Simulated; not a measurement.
Correlation energies from several functionals, in hartree. Species: Nb11+ [Ar] 3d10 4s2; Og [Rn] 5f14 6d10 7s2 7p6; Mg [Ne] 3s2. All-electron calculation, non-relativistic Kohn-Sham, PBE, spin-polarised, spherical densities, point nucleus. Program: a radial shooting solver on a logarithmic mesh with Libxc functionals. Every spin shell is full or empty, so the densities are truly spherical. Functionals are evaluated on that one density, not self-consistently.

functional    Nb11+       Og        Mg
PW92        -3.1163  -12.886  -0.88764
VWN5        -3.1302  -12.934  -0.89176
PZ          -3.1169  -12.908  -0.88505
Wigner      -1.6377  -6.4050  -0.60477
Chachiyo    -3.0803  -12.761  -0.87049
PBE         -1.5807  -7.8584  -0.40910
LYP         -1.5851  -6.5808  -0.46060
P86         -1.8307  -8.7845  -0.46327
PW91        -1.7405  -8.3903  -0.44865
OP (B88)    -1.5413  -6.4979  -0.44382
TPSS        -1.5848  -7.8527  -0.41362
revTPSS     -1.6022  -7.9072  -0.42696
SCAN        -1.5874  -7.9069  -0.41072
Tao-Mo      -1.5184  -7.7220  -0.36884

Cost: 3 timed runs behind this took 0.12 to 0.35 s of wall time each, on one thread (processor not recorded).
